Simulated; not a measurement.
**Four-centre ligand exchange**

Start structure (C$_{4}$H$_{12}$S$_{2}$Zn$_{2}$, closed shell), relaxed at PBE0-D4/def2-TZVP:

```
20
angstrom
Zn -0.8838 0.7402 0.5421
C -1.0365 1.6767 -1.1857
C -0.3508 0.9746 -2.3561
C -1.0805 -0.3760 2.1531
C 0.0073 -1.4206 2.3895
H 2.2493 1.7727 -0.3044
S 2.0400 1.0514 0.8114
Zn 1.8691 -0.8285 -0.2818
S 1.6955 -2.6771 -1.3865
H -0.6281 2.6869 -1.0688
H -2.0987 1.8105 -1.4177
H 0.7294 0.8604 -2.1936
H -0.7562 -0.0276 -2.5274
H -0.4543 1.5230 -3.2993
H -1.1411 0.2925 3.0196
H -2.0563 -0.8710 2.0938
H 0.9889 -0.9575 2.5428
H -0.1806 -2.0306 3.2805
H 0.0946 -2.1238 1.5522
H 0.9931 -2.0763 -2.3640
```

The step: C₄H₁₀Zn ([CH3][CH2][Zn][CH2][CH3]) + ZnH₂S₂ ([SH][Zn][SH]) → C₂H₆S₂Zn₂ ([CH3][CH2][Zn][S][Zn][SH]) + C₂H₆ (CC); bonds formed: Zn1–S7, C2–H6; bonds broken: Zn1–C2, H6–S7. Computed with an electronic-structure code (basis: def2-TZVPP and def2-QZVPP); correlated methods freeze the cores. The 3s and 3p shells of Cu and Zn are frozen; filled d shells are correlated. Extrapolation: Hartree–Fock as exp(−7.88 √X), correlation as X^−2.97. Energies below are by CCSD(T) at an estimated basis limit (MP2 extrapolated from triple and quadruple zeta, plus CCSD(T) − MP2 in triple zeta).

(1) What are the electronic barrier and the energy of the step, from the start structure to the end structure? (An estimate is asked for; the value comes from the calculation.)

The T1 diagnostic stays at or below 0.014.

## Answers

(1) Computed: Barrier 0.826 eV; step energy -1.468 eV (downhill); reverse barrier, their difference, 2.293 eV. Barrier and step energy count from the start structure, the reverse barrier from the end structure.

The saddle point: One imaginary mode of 1106i cm⁻¹.
```tsv
pair	start (Å)	saddle (Å)	end (Å)
Zn1–S7	2.95	2.55	2.17
C2–H6	3.40	1.56	1.09
Zn1–C2	1.97	2.12	3.49
H6–S7	1.34	1.60	3.35
```

Zero-point energy (harmonic, PBE0-D4): ZPE is 4.008 eV at the start and 3.951 eV at the saddle, so the barrier goes from 0.826 to 0.768 eV.

Exchanges of this kind with a chalcogen hydride build sulfide and selenide films. Here a small cluster stands in for the surface site.

Labels in which every atom is bracketed show which atoms are joined, not bond orders.

For scale, one of the runs: CCSD(T)/def2-TZVPP, 504 basis functions, launched by `dft run in.yaml --threads 4 --pin off --events-out ev --progress --plain --max-ram 66560MiB --backend cuda --devices 0, --max-vram 37GiB`. The run took 2.1 min on 4 CPU threads of an AMD EPYC 7R13 and a share of one NVIDIA H100 (shared host), with 2.5 GiB of host memory at its peak.
